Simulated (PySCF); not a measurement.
## Am: excitation energy

Am [Rn] 5f7 7s2 (8S) → Am [Rn] 5f7 7s1 7p1 (10P), as a difference of total energies. Calculation: PySCF 2.14, in cc-pVDZ-X2C; scalar relativity by spin-free X2C-1e. Correlated levels: valence: [Xe] 4f14 5d10 frozen. The calculations carry no spin-orbit coupling.

```json
{"method": "UHF", "excitation energy (cm⁻¹)": "10437"}
{"method": "MP2 (valence)", "excitation energy (cm⁻¹)": "18331"}
{"method": "SCS-MP2 (valence)", "excitation energy (cm⁻¹)": "19064"}
{"method": "CCSD (valence)", "excitation energy (cm⁻¹)": "17068"}
{"method": "CCSD(T) (valence)", "excitation energy (cm⁻¹)": "17853"}
```

A first-order spin-orbit estimate (lowest level to lowest level, LS coupling) adds -0.182 eV.

The basis was made for the ground configuration and has no added diffuse functions, so the excitation energy can come out too high.
